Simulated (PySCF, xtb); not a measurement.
In(Cl)3(SH2) (Cl₃H₂InS), SMILES S.[Cl][In]([Cl])[Cl] (of its parts, which are bonded in the computed structure), neutral, multiplicity 1.

GFN2-xTB in xtb at its own geometry gives an orbital gap of 3.58 eV and a dipole moment of 3.36 D.

Coordinates come from a B3LYP-D3(BJ)/def2-SVP optimisation. The structure was generated by enumeration; whether it is a known compound was not checked. The def2 effective core potentials stand for the cores of In; spin–orbit coupling is left out.

Task: What does PBE/def2-TZVP (PySCF) give? (The exact figures need the calculation; the answer reports its results.)

Result: gap 4.16 eV (levels -7.50 and -3.34 eV), dipole 4.18 D.
